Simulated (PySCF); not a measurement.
Telling isomers of C₆H₆O₂P₂ apart by NMR

No relativistic terms, rapidly exchanging positions averaged, one conformer, gas phase. PBE0/pcSseg-1 with gauge-including orbitals; GFN2-xTB geometry; PySCF 2.14.

Shifts are taken against calculated references (same method and geometry level): ¹H (σ = 31.72 ppm) and ¹³C (σ = 186.93 ppm) against TMS. Splittings of carbon signals by F and P are missing where no couplings were computed. Where no couplings were computed, multiplicities follow the n + 1 count of equivalent neighbours, and m marks all less simple cases (inequivalent or close neighbours, rings, F or P nearby). Shifts are as computed. Against solution values, carbons near 30 ppm lie about +3 ppm off and those near 130 ppm about +5 ppm (rms about the fit 2.1 ppm; single classes can miss by 10 ppm). Of 1328 compounds with measured shifts, 309 miss one by over three times the rms of a fit or turn the order of signals round; such compounds aren't used in these exercises. Signals without a measured value on file couldn't be tested in this way; 1H shifts scatter by 0.2 ppm about their fit, and single ones miss by 0.5 ppm.

(1) Tabulate the signals of `COC(=O)c1ccpcp1`, `COC(=O)c1cpcpc1` and their relative energies.

(2) What is the quickest way to tell COC(=O)c1ccpcp1 from COC(=O)c1cpcpc1?

## Answers

(1) 
```json
{"SMILES": "COC(=O)c1ccpcp1", "carbon types": "2×C 3×CH 1×CH3", "δC": "198.3, 174.3, 162.2, 162.0, 140.0, 53.3", "δH": "11.11 (m, 1H), 9.57 (m, 1H), 9.28 (m, 1H), 4.19 (s, 3H)", "E rel. (kcal/mol)": "0.9"}
{"SMILES": "COC(=O)c1cpcpc1", "carbon types": "2×C 3×CH 1×CH3", "δC": "201.3, 173.0, 163.5, 135.1, 54.8", "δH": "11.22 (m, 1H), 10.46 (m, 2H), 4.27 (s, 3H)", "E rel. (kcal/mol)": "0.0"}
```

Energies are electronic energies at PBE0/pcSseg-1 on these geometries, without zero-point or thermal terms, each for the one conformer computed, which needn't be the lowest.

(2) Count the carbon signals: 6 against 5. The first has an aromatic CH at 140.0 ppm, the second a substituted aromatic carbon (C) at 135.1 ppm. Their most deshielded carbons lie at 198.3 and 201.3 ppm.

Of two timed runs behind this (PBE0/pcSseg-1 NMR shielding; inputs of 16 atoms), the shorter took 48 s of wall time and the longer 58 s, on one thread of Arm Neoverse V1. The hosts were shared, so the times are rough.
